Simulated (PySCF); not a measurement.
AcOF, singlet: structure and spectrum

Computed with PBE0/[Ac Stuttgart RSC 1997 with ECP60, O def2-SVP, F def2-SVP], scalar-relativistic core potentials, density fitting, no spin–orbit coupling, PySCF.

The structure is a minimum.

Coordinates in bohr (charge 0 multiplicity 1):
```
Ac   -0.2928    0.0000   -0.0819
O     1.9411    0.0000   -3.0490
F     1.7553    0.0000    3.5368
```

```json
{"Point group": "Cs", "Bond lengths": "Ac–F 2.200 Å, Ac–O 1.965 Å", "Bond angles": "F–Ac–O 113.5°", "Heat capacity Cp at 298.15 K": "49.4 J/(mol K)", "Zero-point energy": "8.4 kJ/mol", "Rotational symmetry number": "1", "Enthalpy at 298.15 K above 0 K": "12.47 kJ/mol", "Dipole moment": "7.68 D", "Highest occupied level": "-6.15 eV", "Rotational constants": "0.446, 0.1539, 0.1144 cm⁻¹", "Principal quadrupole moments (Buckingham, traceless) about the centre of mass": "-19.94, 3.87, 16.08 D Å", "Principal polarisabilities": "30.5, 37.1, 56.7 bohr³", "Lowest empty level": "-2.10 eV", "Entropy at 298.15 K and 1 bar": "297.8 J/(mol K)"}
```

Harmonic modes (masses in u: Ac 227.028, O 15.995, F 18.998):
```csv
symmetry,ω (cm⁻¹),IR (km/mol),type
a',137,32.6,bend
a',507,129,stretch
a',763,185,stretch
```

Charges (e):
```json
{"atom": "Ac1", "Mulliken": "0.90", "Löwdin": "0.58", "polar tensor": "1.90", "Mayer order to Ac1": "–"}
{"atom": "O2", "Mulliken": "-0.46", "Löwdin": "-0.31", "polar tensor": "-1.11", "Mayer order to Ac1": "2.33"}
{"atom": "F3", "Mulliken": "-0.44", "Löwdin": "-0.27", "polar tensor": "-0.79", "Mayer order to Ac1": "0.99"}
```

Mulliken populations on Ac1 (electrons outside its core potential): s 4.10, p 12.08, d 11.43, f 0.49.

Formally Ac is in oxidation state +3, with 0 electrons left for the f, d and s shells; the Mulliken f population is 0.49.

Other isomers or separated fragments may lie lower. No spin–orbit coupling is included, which matters more the heavier the element.

The final relaxation and frequency run took about 3 core-minutes on a shared host.
